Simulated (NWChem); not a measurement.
```csv
,SMILES,formula,geometry optimised at
A,[Cl][Sc]([F])[Cl],ScCl2F,PBE0/def2-SVP
B,[O]=[Ba],BaO,PBE0-D3(BJ)/def2-TZVP
C,[F][La]([Cl])[Cl],LaCl2F,PBE0/def2-SVP
D,[F][Y]([Cl])[Cl],YCl2F,PBE0/def2-SVP
```

**Question.** Rank by static isotropic polarisability, lowest first, as NWChem gives it at B3LYP/def2-SVPD; def2 core potentials past Kr.

**Answer.** B (45.7 bohr³), A (59.8 bohr³), D (63.4 bohr³), C (71.4 bohr³)
